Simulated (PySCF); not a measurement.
Someone meant to run BHANDHLYP/6-31G (PySCF) on HO3S, charge +1, singlet, at a GFN2-xTB geometry.

Here is a job for PySCF.
```python
from pyscf import gto, scf, dft

mol = gto.Mole()
mol.atom = '''
    O    -0.614047    1.192165   -0.514876
    S    -0.120925   -0.004792   -0.000415
    O    -0.796444   -1.124718    0.458048
    O     1.393316   -0.123636    0.080167
    H     2.072202    0.526183   -0.180072
'''
mol.basis = '6-31g'
mol.charge = 1
mol.spin = 0
mol.verbose = 4
mol.build()

mf = dft.RKS(mol)
mf = mf.define_xc_('0.5*HF + 0.5*B88, LYP', xctype='GGA')
mf.kernel()
```

It wrote (shortened):

```
PySCF version 2.14.0

[INPUT] verbose = 4
[INPUT] num. atoms = 5
[INPUT] num. electrons = 40
[INPUT] charge = 1
[INPUT] spin (= nelec alpha-beta = 2S) = 0
[INPUT] symmetry False subgroup None
[INPUT] Mole.unit = angstrom
[INPUT] Symbol           X                Y                Z      unit          X                Y                Z       unit  Magmom
[INPUT]  1 O     -0.614047000000   1.192165000000  -0.514876000000 AA   -1.160380657611   2.252865345292  -0.972974628112 Bohr   0.0
[INPUT]  2 S     -0.120925000000  -0.004792000000  -0.000415000000 AA   -0.228515131613  -0.009055567589  -0.000784236342 Bohr   0.0
[INPUT]  3 O     -0.796444000000  -1.124718000000   0.458048000000 AA   -1.505061033553  -2.125408987369   0.865585271905 Bohr   0.0
[INPUT]  4 O      1.393316000000  -0.123636000000   0.080167000000 AA    2.632985644974  -0.233638179137   0.151493674228 Bohr   0.0
[INPUT]  5 H      2.072202000000   0.526183000000  -0.180072000000 AA    3.915894254776   0.994341761402  -0.340286762703 Bohr   0.0

nuclear repulsion = 193.919763096571
number of shells = 24
number of NR pGTOs = 116
number of NR cGTOs = 42
basis = 6-31g
ecp = {}

******** <class 'pyscf.dft.rks.RKS'> ********
method = RKS
initial guess = minao
damping factor = 0
level_shift factor = 0
DIIS = <class 'pyscf.scf.diis.CDIIS'>
diis_start_cycle = 1
diis_space = 8
diis_damp = 0
SCF conv_tol = 1e-09
SCF conv_tol_grad = None
SCF max_cycles = 50
direct_scf = True
direct_scf_tol = 1e-13
XC library pyscf.dft.libxc version 7.1.2
    S. Lehtola, C. Steigemann, M. J. T. Oliveira, and M. A. L. Marques,  SoftwareX 7, 1–5 (2018)
XC functionals = LDA,VWN
    P. A. M. Dirac,  Math. Proc. Cambridge Philos. Soc. 26, 376 (1930)
    F. Bloch,  Z. Phys. 57, 545 (1929)
    S. H. Vosko, L. Wilk, and M. Nusair,  Can. J. Phys. 58, 1200 (1980)
radial grids:
    Treutler-Ahlrichs [JCP 102, 346 (1995); DOI:10.1063/1.469408] (M4) radial grids

becke partition: Becke, JCP 88, 2547 (1988); DOI:10.1063/1.454033
pruning grids: <function nwchem_prune>
grids dens level: 3
symmetrized grids: False
atomic radii adjust function: <function treutler_atomic_radii_adjust>
small_rho_cutoff = 0
Set gradient conv threshold to 3.16228e-05
Initial guess from minao.
tot grids = 70936
init E= -600.511319970366
  HOMO = -0.0621567556762037  LUMO = 0.135010765119717  gap/eV = 5.36520
cycle= 1 E= -598.493525199426  delta_E= 2.02  |g|= 1.09  |ddm|=  3.3
  HOMO = -0.462718413688439  LUMO = -0.362736972937312  gap/eV = 2.72063
cycle= 2 E= -597.862319710895  delta_E= 0.631  |g|= 2.05  |ddm|= 4.41
  HOMO = -0.414083517636177  LUMO = -0.278729012378431  gap/eV = 3.68318
cycle= 3 E= -598.385036136752  delta_E= -0.523  |g|= 1.49  |ddm|= 3.32
  HOMO = -0.404449305661299  LUMO = -0.240339800527828  gap/eV = 4.46565
cycle= 4 E= -598.818059282139  delta_E= -0.433  |g|= 0.213  |ddm|= 1.37
  HOMO = -0.386660274907518  LUMO = -0.231887307295693  gap/eV = 4.21159
cycle= 5 E= -598.818658171685  delta_E= -0.000599  |g|= 0.208  |ddm|= 0.336
  HOMO = -0.388185295803387  LUMO = -0.233010396906779  gap/eV = 4.22252
cycle= 6 E= -598.820898814624  delta_E= -0.00224  |g|= 0.177  |ddm|= 0.28
  HOMO = -0.392570650466397  LUMO = -0.233363859958718  gap/eV = 4.33224
cycle= 7 E= -598.827044931671  delta_E= -0.00615  |g|= 0.00914  |ddm|= 0.147
  HOMO = -0.391913184072356  LUMO = -0.232877885393249  gap/eV = 4.32757
cycle= 8 E= -598.827067224882  delta_E= -2.23e-05  |g|= 0.00116  |ddm|= 0.0127
  HOMO = -0.391955137631681  LUMO = -0.232871527567017  gap/eV = 4.32889
cycle= 9 E= -598.827067574835  delta_E= -3.5e-07  |g|= 0.000161  |ddm|= 0.00173
  HOMO = -0.391957639558438  LUMO = -0.232869619174523  gap/eV = 4.32901
cycle= 10 E= -598.827067581089  delta_E= -6.25e-09  |g|= 3.98e-05  |ddm|= 0.000223
  HOMO = -0.391958435951768  LUMO = -0.232869877605846  gap/eV = 4.32902
cycle= 11 E= -598.827067581489  delta_E= -4e-10  |g|= 5.25e-06  |ddm|= 5.32e-05
  HOMO = -0.391957904909591  LUMO = -0.232869739565976  gap/eV = 4.32901
Extra cycle  E= -598.827067581385  delta_E= 1.04e-10  |g|= 2.34e-05  |ddm|= 2.55e-05
converged SCF energy = -598.827067581385
```

Q: Diagnose this run.

A: The hybrid was given through define_xc_ with an HF term. The run ends without an error, but the exact-exchange term is dropped: -598.82707 Eh against -623.47407 Eh for the correct input. Mend: mf.xc = 'bhandhlyp'.
```diff
 mf = dft.RKS(mol)
-mf = mf.define_xc_('0.5*HF + 0.5*B88, LYP', xctype='GGA')
+mf.xc = 'bhandhlyp'
 mf.kernel()
```
